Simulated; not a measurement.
Reactions of `CNBCBr`.

Computed with an electronic-structure code on PBE0-D4/def2-TZVP structures; ΔE is electronic, products minus reactants. CCSD(T)/CBS adds triple-zeta CCSD(T) − MP2 to the extrapolated MP2 energy (def2 sets, frozen cores). This one scheme is used for every species. Functionals use def2-TZVPP. B3LYP here is the variant with VWN-RPA as its local correlation; programs differ in this. Triplets are unrestricted, without spin–orbit coupling. Elements past krypton have def2 core potentials. For Br, I, In outer-core shells are correlated without core-valence functions, which leaves a few kJ/mol of doubt a bond. Scalar relativity is left out up to krypton. Each species was taken in one conformer, which may not be the lowest. Close contacts that the SMILES don't draw, and that count in the energies: Br···B 2.32 Å in `BCBr`; Br···B 2.47 Å in `CBCBr`.

```json
{"reaction": "`CNBCBr` + NH₃ → `NBCBr` + CH₃NH₂", "MP2/CBS(def2) (eV)": "0.03", "ωB97M-V (eV)": "-0.01", "B3LYP-D4 (eV)": "0.01", "CCSD(T)/CBS(def2) (eV)": "0.03"}
{"reaction": "`CNBCBr` → `BCBr` + `C=N`", "MP2/CBS(def2) (eV)": "2.83", "ωB97M-V (eV)": "2.77", "B3LYP-D4 (eV)": "2.74", "CCSD(T)/CBS(def2) (eV)": "2.72"}
{"reaction": "`CNBCBr` + `[F][InH][F]` → `[CH3][In]([F])[F]` + `NBCBr`", "MP2/CBS(def2) (eV)": "-0.92", "ωB97M-V (eV)": "-0.79", "B3LYP-D4 (eV)": "-0.77", "CCSD(T)/CBS(def2) (eV)": "-0.84"}
{"reaction": "`CNBCBr` + CH₄ → `CBCBr` + CH₃NH₂", "MP2/CBS(def2) (eV)": "1.47", "ωB97M-V (eV)": "1.48", "B3LYP-D4 (eV)": "1.54", "CCSD(T)/CBS(def2) (eV)": "1.47"}
{"reaction": "`CNBCBr` + NH₃ → `CNBCN` + HBr", "MP2/CBS(def2) (eV)": "0.51", "ωB97M-V (eV)": "0.40", "B3LYP-D4 (eV)": "0.43", "CCSD(T)/CBS(def2) (eV)": "0.45"}
{"reaction": "`CNBCBr` → `CNBBr` + `[CH2]` (triplet)", "MP2/CBS(def2) (eV)": "3.61", "ωB97M-V (eV)": "3.55", "B3LYP-D4 (eV)": "3.49", "CCSD(T)/CBS(def2) (eV)": "3.52"}
{"reaction": "`CNBCBr` + H₂ → `CBNC` + HBr", "MP2/CBS(def2) (eV)": "-0.71", "ωB97M-V (eV)": "-0.81", "B3LYP-D4 (eV)": "-0.77", "CCSD(T)/CBS(def2) (eV)": "-0.76"}
{"reaction": "`CNBCBr` + HI → `BrCI` + `BNC`", "MP2/CBS(def2) (eV)": "0.56", "ωB97M-V (eV)": "0.68", "B3LYP-D4 (eV)": "0.64", "CCSD(T)/CBS(def2) (eV)": "0.62"}
{"reaction": "`CNBCBr` + `CC` → `CCBNC` + `CBr`", "MP2/CBS(def2) (eV)": "0.10", "ωB97M-V (eV)": "0.07", "B3LYP-D4 (eV)": "0.10", "CCSD(T)/CBS(def2) (eV)": "0.09"}
{"reaction": "`CNBCBr` + NH₃ → `CNBN` + `CBr`", "MP2/CBS(def2) (eV)": "-0.80", "ωB97M-V (eV)": "-0.86", "B3LYP-D4 (eV)": "-0.86", "CCSD(T)/CBS(def2) (eV)": "-0.79"}
```

Largest T1 diagnostic: 0.017, for `[F][InH][F]`.

Wall-clock times of runs on species here (2 to 15 atoms): PBE0-D4/def2-TZVPP single point (23 runs), 0.05 to 4 s each; B3LYP-D4/def2-TZVPP single point (23 runs), 0.1 to 6.5 s each; B97M-V/def2-TZVPP single point (19 runs), 0.15 to 13 s each; PBE0-D4/def2-TZVP relaxation (23 runs), 0.15 to 52 s each; CCSD(T)/def2-TZVPP single point (23 runs), 0.1 s to 14 min each; PBE0-D4/def2-TZVP vibrational analysis (19 runs), 0.15 s to 3.1 min each. They ran on 2 to 4 threads of various AMD EPYC and Arm Neoverse processors (where recorded). Some hosts were shared, so the times are rough. The program was a development build.
